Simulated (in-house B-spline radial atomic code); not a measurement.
Np⁺: [Rn] (5f7/2)4 (6d5/2)1 7s1 (an excited or competing configuration)

Level of theory: Dirac-Hartree-Fock, average of the jj configuration, Fermi nucleus of rms radius 5.74355 fm; calculated with a B-spline radial code for spherical atoms.

Z_r = [3n² - l(l+1)]/(2<r>); Z_e = n√(-2ε); the last column is Slater's effective charge. Values are occupation-weighted means over j. An effective charge above Z reflects the relativistic contraction of the inner shells.

```tsv
shell	electrons	ε (eV)	<r> (bohr)	Z_r	Z_e	Slater
1s	2	-119550	0.01344	111.61	93.74	92.70
2s	2	-22617	0.05559	107.93	81.54	88.85
2p	6	-19095	0.05189	96.35	74.93	88.85
3s	2	-5821.1	0.1447	93.31	62.05	81.75
3p	6	-4816.8	0.1483	84.29	56.45	81.75
3d	10	-3799.2	0.1366	76.87	50.13	71.85
4s	2	-1544.8	0.3143	76.36	42.62	65.25
4p	6	-1207.1	0.3362	68.41	37.68	65.25
4d	10	-823.21	0.351	59.83	31.11	53.85
4f	14	-438.46	0.3472	51.84	22.71	42.45
5s	2	-365.45	0.6576	57.03	25.91	35.35
5p	6	-256.39	0.7337	49.75	21.70	35.35
5d	10	-126.04	0.8651	39.88	15.22	21.85
6s	2	-66.562	1.462	36.93	13.27	11.85
6p	6	-37.07	1.771	29.93	9.90	11.85
5f	4	-16.395	1.376	22.89	5.49	13.95
7s	1	-11.269	3.895	18.87	6.37	3.35
6d	1	-11.013	2.942	17.33	5.40	3.00
```

The least bound orbital is 6d5/2 at -11.01 eV, while the most diffuse is 7s1/2 (<r> = 3.895 bohr against 2.942 bohr): energy order and size order differ.

For the 1s electron the small component carries 13.1 % of the norm, the zero-frequency Breit interaction raises the level by 530.7 eV, self-energy by 365.8 eV, and vacuum polarisation lowers it by 92.7 eV.

Timing: the run behind this needed 1.7 s of wall time on one thread (processor not recorded).
